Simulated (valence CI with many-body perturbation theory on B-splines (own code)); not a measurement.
# Pa86+ in brief

Level of theory: valence CI with perturbative core correlation (CI+MBPT): three valence electrons over a frozen Dirac-Fock core [He], a basis of 11 s, 11 p, 10 d, 8 f, 5 g, 2 h functions for each j, with the one-electron correlation potential Σ1 (screened to all orders), the two-electron term Σ2, the three-electron term Σ3, Breit, model QED; selected single and double excitations, second order for the rest, scaled by the run's own slope (own B-spline code, finite nucleus).

No measured spectrum was set against this ion. As an estimate, large intervals hold to a few tenths of a per cent, small ones and those within an open d or f shell to about a per cent.

Levels are named by their leading jj configuration (3d3/2^4 stands for four electrons in 3d with j = 3/2), which in mixed levels can hold well under half, so a name can repeat and another be missing.

Rates and lifetimes use the calculated energies. Strong lines usually hold to 10 to 20 %, long lifetimes can be off by a factor of two.

(1) What is the ground level?

(2) Among levels below 2009.0 Ry, which E1 lines absorb most strongly from the ground level?

(3) Name the longest-lived excited levels whose lifetime is computed, and their main decay.

(4) How well does LS coupling describe the low levels?

(5) What is the ionisation energy?

(6) Where does the other parity begin?

Results:

(1) (2s^2 2p1/2) J=1/2, composition 100 % 2s2 2p 2P°, g = 0.583.

(2) to (2s^2 3d3/2) J=3/2 at 0.06562 nm, f = 0.500; to (2s 2p1/2 2p3/2) J=3/2 at 0.2882 nm, f = 0.257; to (2s 2p1/2 3p1/2) J=3/2 at 0.06904 nm, f = 0.188.

(3) (2s 2p1/2 2p3/2) J=5/2 at 308.6 Ry lives 52.8 ps, mostly by E1 to (2s^2 2p3/2) J=3/2.

(4) Among the lowest 20 levels the leading LS term, summed over configurations, holds 76 % on average. For single configurations the figures are 75 % in LS and 100 % in jj coupling. Terms mix most in the J = 1/2 level at 29.2 Ry, where the leading one holds 47 %.

(5) 30788 eV; NIST lists 30800 ± 240 eV (theoretical).

(6) At (2s 2p1/2^2) J=1/2, 29.2 Ry.

Time and hardware: the run behind this took 60 s (wall time) on one thread of AMD EPYC 7R43 (Zen 3). The host was shared with other jobs.
